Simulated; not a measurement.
Values are calculated unless marked as measured or tabulated.
All-electron atom: Bi+ in [Hg] 6p2.

Level of theory: scalar-relativistic Kohn-Sham, r2SCAN, spin-polarised, spherical densities, finite nucleus; open shells are filled with parallel spins first (spin-orbit coupling, left out, can overturn this in heavy ions); meta-GGA in the generalised Kohn-Sham scheme; Fermi nuclear charge, rms radius 5.5211 fm (a radial shooting solver on a logarithmic mesh with Libxc functionals).

Energy parts (hartree):
| part | energy |
|---|---|
| total | -21526.5484 |
| kinetic | 24399.9171 |
| electron-nucleus | -53769.9954 |
| Hartree | 8238.4655 |
| exchange-correlation | -394.9357 |

Orbitals (lengths in bohr, moments of r in powers of bohr; r(90%) holds 90 % of the orbital's charge):
orbital  occ.  eigenvalue (hartree)  r(90%)   <1/r>      <r^2>
1s up       1             -3334.480  0.0290   103.2  0.0003464
1s down     1             -3334.478  0.0290   103.2  0.0003464
2s up       1             -600.5124   0.103   24.27   0.005244
2s down     1             -600.5124   0.103   24.27   0.005244
2p up       3             -513.7840  0.0989   21.22   0.004487
2p down     3             -513.7832  0.0989   21.22   0.004487
3s up       1             -145.6332   0.252   9.004    0.03365
3s down     1             -145.6327   0.252   9.004    0.03365
3p up       3             -120.7497   0.260   8.118    0.03498
3p down     3             -120.7490   0.260   8.118    0.03498
3d up       5             -95.66701   0.244   7.601    0.02904
3d down     5             -95.66636   0.244   7.601    0.02904
4s up       1             -33.92405   0.540   3.875     0.1603
4s down     1             -33.92270   0.540   3.875     0.1603
4p up       3             -25.73665   0.582   3.482     0.1837
4p down     3             -25.73526   0.582   3.482     0.1837
4d up       5             -16.31901   0.628   3.131     0.2057
4d down     5             -16.31740   0.628   3.131     0.2057
4f up       7              -5.96905   0.698   2.744     0.2323
4f down     7              -5.96715   0.697   2.744     0.2322
5s up       1              -6.20547    1.19   1.637     0.7782
5s down     1              -6.20107    1.19   1.636     0.7790
5p up       3              -3.90899    1.37   1.405      1.016
5p down     3              -3.90654    1.37   1.405      1.016
5d up       5              -1.32265    1.86   1.064      1.771
5d down     5              -1.31481    1.84   1.071      1.731
6s up       1              -0.85550    3.13  0.5945      5.232
6s down     1              -0.78819    3.04  0.6145      4.953
6p up       2              -0.45402    4.05  0.4546      8.622
6p down     0              -0.36422    3.97  0.4671      8.290

The highest occupied level is 6p up at -12.354 eV. The density falls to 0.001 e/bohr^3 at r = 4.31 bohr.

Time and hardware: the run behind this took 0.33 s of wall time on one thread (processor not recorded).
